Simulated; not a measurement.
Values are calculated unless marked as measured or tabulated.
Md, configuration [Rn] 5f13 7s1 6d1 (not the ground configuration).

Code: a radial shooting solver on a logarithmic mesh with Libxc functionals. Model: Dirac Kohn-Sham, PBE, spin-unpolarised, spherical densities, finite nucleus; open shells fill j = l - 1/2 first; Fermi nuclear charge, rms radius 5.89 fm (estimated from 0.836 A^(1/3) + 0.57 fm).

Energy parts (hartree):
part                       energy
total                 -35811.0495
kinetic                46423.1205
electron-nucleus      -94848.2305
Hartree                13186.0826
exchange-correlation    -572.0221

Orbitals (lengths in bohr, moments of r in powers of bohr; <r^-3> diverges for s and p1/2):
orbital  occ.  eigenvalue (hartree)       <r^4>  <r^-3>      <r^2>  small-component weight
1s1/2       2             -5356.715   1.174e-07       -  0.0001990                1.59e-01
2s1/2       2             -1037.785  0.00001510       -   0.002882                3.82e-02
2p1/2       2             -1005.699   8.324e-06       -   0.001934                3.85e-02
2p3/2       4             -779.3856  0.00001881   49880   0.003088                3.11e-02
3s1/2       2             -269.4183   0.0005366       -    0.01874                1.33e-02
3p1/2       2             -254.3416   0.0004450       -    0.01663                1.33e-02
3p3/2       4             -200.9377   0.0008031   12900    0.02264                1.11e-02
3d3/2       4             -177.2073   0.0004956    2318    0.01678                1.10e-02
3d5/2       6             -167.0272   0.0005824    1678    0.01835                1.05e-02
4s1/2       2             -72.11753     0.01041       -    0.08529                5.00e-03
4p1/2       2             -65.04490     0.01031       -    0.08393                4.91e-03
4p3/2       4             -50.48329     0.01736    3585     0.1094                4.07e-03
4d3/2       4             -39.32538     0.01725   616.8     0.1062                3.85e-03
4d5/2       6             -36.75511     0.01976   433.0     0.1139                3.66e-03
4f5/2       6             -22.05150     0.01815   112.9     0.1025                3.31e-03
4f7/2       8             -21.33326     0.01935   104.2     0.1060                3.23e-03
5s1/2       2             -16.56945      0.1681       -     0.3470                1.75e-03
5p1/2       2             -13.62154      0.1928       -     0.3685                1.65e-03
5p3/2       4              -9.82041      0.3297   928.9     0.4813                1.32e-03
5d3/2       4              -5.50648      0.5041   137.5     0.5794                1.10e-03
5d5/2       6              -4.94645      0.5902   94.45     0.6258                1.03e-03
6s1/2       2              -2.24757       4.219       -      1.703                4.18e-04
6p1/2       2              -1.37126       6.985       -      2.142                3.32e-04
6p3/2       4              -0.80371       16.17   124.8      3.202                2.20e-04
5f5/2       6              -0.23292       5.194   13.08      1.438                5.50e-04
5f7/2       7              -0.15446       7.226   11.53      1.607                5.16e-04
7s1/2       1              -0.15434       468.8       -      16.88                3.65e-05
6d3/2       1              -0.02739        1582   3.481      23.53                4.10e-05
6d5/2       0              -0.01568        4105   1.629      37.52                2.71e-05

The highest occupied level is 6d3/2 at -0.745 eV. The electron density at the nucleus is 1.328e+07 e/bohr^3.

The calculation behind this took 0.26 s of wall time on one thread (processor not recorded).
